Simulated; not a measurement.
The zirconium ion Zr13+, 27 electrons, occupied as [Ne] 3s2 3p5 3d10 (not the ground configuration). Method: scalar-relativistic Kohn-Sham, PBEsol, spin-polarised, spherical densities, finite nucleus; open shells are filled with parallel spins first (spin-orbit coupling, left out, can overturn this in heavy ions); Fermi nuclear charge, rms radius 4.2694 fm; computed with a radial shooting solver on a logarithmic mesh with Libxc functionals.

Normalised radial functions P(r) = r R(r), r in bohr:

r	3s up	3p up
0.001759	0.1279	0.0030
0.0022	0.1555	0.0045
0.002775	0.1895	0.0069
0.003472	0.2278	0.0103
0.004343	0.2719	0.0155
0.005434	0.3212	0.0232
0.006798	0.3746	0.0346
0.008505	0.4296	0.0513
0.01073	0.4837	0.0767
0.01342	0.5261	0.1121
0.01679	0.5488	0.1618
0.021	0.5388	0.2298
0.02628	0.4804	0.3197
0.03287	0.3584	0.4330
0.04113	0.1622	0.5666
0.05186	-0.1161	0.7135
0.06489	-0.4296	0.8378
0.08118	-0.7269	0.9037
0.1016	-0.9152	0.8571
0.1271	-0.8883	0.6448
0.159	-0.5704	0.2404
0.2005	0.0508	-0.3453
0.2508	0.7853	-0.9556
0.3138	1.4063	-1.4368
0.3925	1.6833	-1.6312
0.4911	1.5387	-1.4863
0.6144	1.0993	-1.0939
0.7748	0.5887	-0.6224
0.9694	0.2371	-0.2735
1.213	0.0666	-0.0864
1.517	0.0120	-0.0181

3s up: eigenvalue -681.29 eV, 2 radial nodes at r = 0.0474, 0.197 bohr, <r> = 0.451 bohr, 90 % of the charge inside 0.664 bohr. 3p up: eigenvalue -594.21 eV, 1 radial node at r = 0.176 bohr, <r> = 0.451 bohr, 90 % of the charge inside 0.679 bohr.

Cost: the calculation behind this took 0.13 s of wall time on one thread (processor not recorded).
